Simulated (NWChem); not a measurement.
```json
[
 {"": "A", "SMILES": "[SiH3]C/C=N/C", "formula": "C3H9NSi", "geometry optimised at": "B3LYP/6-31G* (spherical d)"},
 {"": "B", "SMILES": "Nc1ccco1", "formula": "C4H5NO", "geometry optimised at": "PBE0/def2-SVP"},
 {"": "C", "SMILES": "B(C=C)(F)F", "formula": "C2H3BF2", "geometry optimised at": "PBE0/def2-SVP"},
 {"": "D", "SMILES": "[SiH3]c1cncs1", "formula": "C3H5NSSi", "geometry optimised at": "PBE0/def2-SVP"}
]
```

Task: Rank by lowest singlet excitation energy, lowest first, as NWChem gives it at PBE/6-31G*, TDA. Flexible species stand in one conformer each, which need not be the lowest.

Result: D (4.69 eV), A (5.24 eV), B (5.58 eV), C (6.28 eV)
